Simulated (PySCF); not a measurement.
**Calibrating a computed vertical ionisation energy**

These are calculated values, ωB97X-D3(BJ)/ma-def2-TZVP in PySCF (grid level 2) at geometries from PBE0-D3(BJ)/def2-SVP. The prefix ma- adds one diffuse s and one diffuse p function on all atoms but H. ωB97X-D3(BJ) is ωB97X-V with D3(BJ) in place of VV10.

| molecule | computed / eV | measured / eV |
| --- | --- | --- |
| `Oc1ccc(O)cc1` (C6H6O2) | 7.95 | 8.44 |
| dimethylketene, `CC(C)=C=O` (C4H6O) | 8.54 | 8.41 |
| methylketene, `CC=C=O` (C3H4O) | 9.08 | 8.95 |
| methoxyethene, `C=COC` (C3H6O) | 9.10 | 9.05 |
| cyclobutanone, `O=C1CCC1` (C4H6O) | 9.58 | ? |
| tetrahydrofuran, `C1CCOC1` (C4H8O) | 9.81 | 9.65 |
| diketocyclobutene, `O=c1ccc1=O` (C4H2O2) | 9.94 | 9.79 |
| 1,3-dioxolane, `C1COCO1` (C3H6O2) | 10.08 | 10.10 |

**Question.** Fit a straight line to the complete rows and predict the measured value of cyclobutanone, `O=C1CCC1` (C4H6O).

**Answer.** measured = 1.709 + 0.8128·computed (7 points, rms 0.17 eV, correlation 0.963). At 9.58 this gives 9.50 eV; the measured value is 9.61 eV, so the fit is off by 0.11.

Measured values: NIST Chemistry WebBook, evaluated or the median of agreeing entries.

hydroquinone: the gap is larger than usual, and may come from another state, site, conformer or species, from an onset or band maximum that doesn't mark the energy named, from the functional or basis, or from an outlying measurement.

(cyclobutanone) Run with `OMP_NUM_THREADS=1 python redox_run.py task.json out` on 1 thread of Arm Neoverse V1, a shared host. Structures, frequencies and single points: 8.2 min of wall time.
